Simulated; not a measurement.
Input (BLYP/def2-TZVPD):

Input:
```yaml
crystal:
  periodic: [false, false, false]
  atoms:
    - {symbol: Ni, position_ang: [0.00000000, 0.00000000, 0.00000000]}
basis:
  gaussian:
    orbitals: def2-TZVPD
hamiltonian:
  xc: {name: BLYP}
magnetization: {spin_polarized: true, initial_magnetization: 2}
scf: {lower_state_search: full}
```

Output:

```
Functional definition: BLYP
integrals: 0.01 GiB planned
438 factors; their error is unknown
mean field: 0.12 GiB planned
mean field evaluation 1: about -41040.4556 eV, gradient 5.0e1 eV
mean field evaluation 2: about -40546.0991 eV, gradient 3.3e2 eV
mean field evaluation 4: about -41037.3787 eV, gradient 5.3e1 eV
mean field evaluation 8: about -41044.9089 eV, gradient 4.9e0 eV
mean field evaluation 16: about -41044.9638 eV, gradient 1.9e0 eV
mean field evaluation 32: about -41044.9723 eV, gradient 1.0e-6 eV
mean field evaluation 64: about -41044.9723 eV, gradient 2.5e-6 eV
mean field evaluation 96: about -41044.9723 eV, gradient 4.1e-2 eV
mean field evaluation 128: about -41040.3857 eV, gradient 3.6e1 eV
mean field evaluation 160: about -41044.9723 eV, gradient 3.2e-3 eV
mean field evaluation 192: about -41044.9714 eV, gradient 2.2e-5 eV
mean field evaluation 224: about -41044.9698 eV, gradient 1.1e0 eV
mean field evaluation 256: about -40954.0395 eV, gradient 1.2e2 eV
mean field evaluation 288: about -41044.9904 eV, gradient 2.8e-1 eV
mean field evaluation 320: about -41044.9597 eV, gradient 1.6e0 eV
mean field evaluation 352: about -41044.8966 eV, gradient 5.5e0 eV
mean field -41044.97234965 eV, -1508.3749125682 hartree, gradient 2.9e-6 eV, S^2 2.000560; 20 other end points of the search recorded, 0 dependent functions left out
reference -41044.97254019 eV, -1508.3749195703 hartree; 15, 13 occupied and 33, 35 virtual orbitals, 438 factors
Total energy: -41044.97254019 eV, -1508.3749195703 hartree
```
